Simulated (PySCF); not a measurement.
**What settings do to a single point of Nd2S3**

The sound run of Nd2S3 (singlet in the valence; each metal's 4f electrons, 3 of them, lie in its core potential, out of spins and levels) uses PySCF 2.14.0, RKS B3LYP, Nd lcecp-1-SVP with ECP49, S def2-SVP; non-relativistic Hamiltonian with scalar-relativistic core potentials where named; density fitting; no spin-orbit coupling, grid (50, 194), threshold 1e-8 Eh and 55 cycles, at the relaxed geometry:

```xyz
5

Nd    0.0000    0.0000    1.6147
Nd    0.0000    0.0000   -1.6147
S     2.0743    0.0000    0.0000
S    -1.0372    1.7964    0.0000
S    -1.0372   -1.7964    0.0000
```

There Nd1 has a Mulliken charge of 0.70 e and the dipole about the centre of mass is 0.00 D. Each run below changes one thing and starts from free metal ions and neutral atoms unless it says otherwise; with 55 cycles, smearing, a level shift and second-order steps follow where DIIS fails, and their cycles count. Energy shifts count from the sound run. On f atoms grids over 110 angular points are at least (60, 302).

| change | outcome | cycles | energy shift (eV) | largest force component (eV/Å) | charge on Nd1 (e) | dipole about the centre of mass (D) |
| --- | --- | --- | --- | --- | --- | --- |
| start from the bare core Hamiltonian, limit 98 cycles | converged | 14 | 0.0000 | 0.01 | 0.70 | 0.00 |
| grid (15, 26) | converged | 11 | 3.82 | 2.08 | 0.69 | 0.26 |

(1) How does the run with this change end: all coordinates × 1.12?

Unsound on purpose, so not properties of the compound: grid (15, 26).

Forces carry noise of the integration grid, about 0.01 to 0.03 eV/Å.

An lcecp potential fixes the number of 4f electrons, so in runs with it no electron can move into or out of that shell.

Answers

(1) outcome converged, cycles 11, energy shift (eV) 2.10, largest force component (eV/Å) 4.07, charge on Nd1 (e) 0.77, dipole about the centre of mass (D) 0.00.

Run times: 5 timed runs behind this (inputs of 5 atoms) needed 6.8 to 59 s of wall time each (median 9 s), on 2 threads of Arm Neoverse V2. The hosts were shared with other jobs, which can slow a run.
